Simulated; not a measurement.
Species: CHBN, SMILES `[BH-][N+]#[C-]` (charge -1, multiplicity 1).

Give a relaxed geometry from PBE0-D3(BJ)/def2-TZVPD run with an electronic-structure code.

Several could match; the one computed here: the end point of this relaxation (other conformers can exist; outside a Z-matrix the atoms follow the SMILES, hydrogens last).
Bond lengths (Å): B1–N2 1.452, B1–H4 1.229, N2–C3 1.181. Angles (°): N2–B1–H4 105.6, B1–N2–C3 173.9.
